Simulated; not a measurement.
Consider the formal exchange of groups at the Si–Sn bond: `[SiH3][SiH2][SnH3]` + `CSC=O` → `O=C[SiH2][SiH3]` + `C[S][SnH3]`.

Computed with an electronic-structure code on PBE0-D4/def2-TZVP structures; ΔE is electronic, products minus reactants. CCSD(T)/CBS adds triple-zeta CCSD(T) − MP2 to the extrapolated MP2 energy (def2 sets, frozen cores). DFT in def2-TZVPP. Elements past krypton have def2 core potentials. For Sn outer-core shells are correlated without core-valence functions, which leaves a few kJ/mol of doubt a bond. Each species was taken in one conformer, which may not be the lowest.

(1) Is it downhill or uphill in electronic energy at CCSD(T)/CBS, and by how much? (Best estimate.)

(2) What do these levels give: r2SCAN, r2SCANh, BHLYP, CAM-B3LYP, CCSD/def2-SVP, HF/CBS(def2)? (Best estimate.)

Largest T1 diagnostic among the species: 0.016.

Results:

(1) The calculation gave: Uphill: ΔE = +0.25 eV.

(2) The program gave: r2SCAN 0.43, r2SCANh 0.42, BHLYP 0.23, CAM-B3LYP 0.28, CCSD/def2-SVP 0.31, HF/CBS(def2) 0.06 eV.

From BLYP to BHLYP (50 % exact exchange), in def2-TZVPP and without D4, ΔE moves by −0.09 eV. At CCSD(T), def2-SVP lies +0.10 eV from the extrapolated value and def2-TZVPP +0.03 eV. In def2-TZVPP, CCSD(T) changes the Hartree–Fock value by +0.21 eV (the triples alone add +0.05 eV) and MP2 changes it by +0.24 eV.

Wall-clock times of runs on species here (8 to 11 atoms): PBE0-D4/def2-TZVPP single point (4 runs), 2.6 to 4.6 s each; PBE0-D4/def2-TZVP vibrational analysis (4 runs), 93 s to 2.9 min each. They ran on 2 to 4 threads of Arm Neoverse V1 or Arm Neoverse V2 (where recorded). Some hosts were shared, and the program was a development build.
